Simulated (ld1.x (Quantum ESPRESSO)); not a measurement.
PW91 PAW dataset for zinc (Zn), scalar-relativistic all-electron reference.

| Property | Result |
| --- | --- |
| Element | zinc |
| Generator | ld1.x (Quantum ESPRESSO) 7.5 |
| Type | PAW |
| Functional | PW91 |
| Relativity | scalar-relativistic |
| Frozen core | [Ar] |
| Valence charge | 12 |
| Reference configuration | 3d10 4s2 4p0 |
| Partial waves | 4s (bound): rcut 1.85, rcutus 2.15 bohr; 4s channel at -0.05 Ry: rcut 1.85, rcutus 2.15 bohr; 4p (bound, empty): rcut 2.85, rcutus 3.10 bohr; 4p channel at 3.05 Ry: rcut 2.85, rcutus 3.10 bohr; 3d (bound): rcut 1.30, rcutus 1.45 bohr; 3d channel at 1.7 Ry: rcut 1.30, rcutus 1.45 bohr |
| Local potential | all-electron potential smoothed inside 1.30 bohr (lloc = -1) |
| Core correction | Bessel-smoothed model core inside 1.15 bohr |
| Augmentation charge | BG, radius 1.10 bohr |

All-electron outer shells of the reference configuration (PW91, scalar-relativistic, ld1.x):

| shell | level (eV) | outermost node (bohr) | outermost maximum (bohr) |
| --- | --- | --- | --- |
| 3s | -129.24 | 0.28 | 0.59 |
| 3p | -83.46 | 0.25 | 0.59 |
| 3d | -10.22 | – | 0.57 |
| 4s | -6.05 | 0.85 | 2.09 |
| 4p | -1.17 | 0.92 | 3.08 |

Results:

- Cutoffs needed: 50 Ry and 90 Ry (the cutoffs (Ry, on a coarse ladder) from which the occupation-weighted sum of valence levels, in a spherical-Bessel basis at the reference potential, stays within 10 and 1 mRy of its value at 400 Ry)
- Ghost test: no extra level below or beside the all-electron valence levels (s, p, d, f tested) (spherical-Bessel basis up to 400 Ry, 20 bohr box)
- Configuration tests: test run stopped at test 6 of 7 (negative rho), 1 before it not solved; not counted: 3d9 4s0 4p0 (solver errors, printed error -1224 eV)
- Lowest eigenvalue of the overlap operator: 0.20 (d channel)

Generation and tests took about 2.1 s on one core of a shared server CPU.
